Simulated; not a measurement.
Reactions of CH10BNSi2 (`CN([SiH3])B[SiH3]`).

Calculated with an electronic-structure code (gas phase, PBE0-D4/def2-TZVP geometries, no zero-point term in ΔE). CCSD(T)/CBS is the MP2 limit (def2-TZVPP, def2-QZVPP) plus CCSD(T) − MP2 in def2-TZVPP, frozen cores. This one scheme is used for every species. For As, Sc outer-core shells are correlated without core-valence functions, which leaves a few kJ/mol of doubt a bond. Scalar relativity is left out up to krypton. One conformer a species, not always the lowest. Close contacts that the SMILES don't draw, and that count in the energies: H···Al 1.82 Å in `[AlH2][SiH2][O][AlH][SiH3]`.

Q: Order these by ΔE at CCSD(T)/CBS, lowest first. (Best estimate.)
A. `CN([SiH3])B[SiH3]` + `BN[SiH2]C` → `BN([SiH3])[SiH2]C` + `BN(C)[SiH3]`
B. `CN([SiH3])B[SiH3]` + `CB(F)F` → `FB(F)C[SiH3]` + `CNB[SiH3]`
C. `CN([SiH3])B[SiH3]` + `BC([SiH3])[SiH2]Cl` → `BC([SiH3])B[SiH3]` + `CN([SiH3])[SiH2]Cl`
D. `CN([SiH3])B[SiH3]` + `[OH][Sc]([Cl])[Cl]` → `[SiH3][O][Sc]([Cl])[Cl]` + `CNB[SiH3]`
E. `CN([SiH3])B[SiH3]` + `[AlH2][O][SiH2][AlH2]` → `[AlH2][SiH2][O][AlH][SiH3]` + `CNB[SiH3]`
F. `CN([SiH3])B[SiH3]` + `C[AsH]C` → `C[As](C)[SiH3]` + `CNB[SiH3]`
G. `CN([SiH3])B[SiH3]` + `FC1NCO1` → `FC1OCN1[SiH3]` + `CNB[SiH3]`
H. `CN([SiH3])B[SiH3]` + `CCB(O)O` → `CCB(O)O[SiH3]` + `BN(C)[SiH3]`

A: H (-108.1 kJ/mol), D (-81.1 kJ/mol), A (-63.4 kJ/mol), E (-31.1 kJ/mol), G (-19.7 kJ/mol), F (+1.0 kJ/mol), B (+24.9 kJ/mol), C (+55.3 kJ/mol).

Largest T1 diagnostic: 0.015, for `[OH][Sc]([Cl])[Cl]`.

Wall-clock times of runs on species here (5 to 15 atoms): PBE0-D4/def2-TZVPP single point (20 runs), 0.85 to 22 s each on 2 to 4 threads, plus one NVIDIA H100 GPU for 2 of the runs; CCSD(T)/def2-TZVPP single point (20 runs), 3.9 s to 15 min each on 2 to 4 threads, plus one NVIDIA H100 GPU for 3 of the runs. They ran on various AMD EPYC, Arm Neoverse and Intel Xeon processors (where recorded). Some hosts and some GPUs were shared with other jobs. The program was a development build.
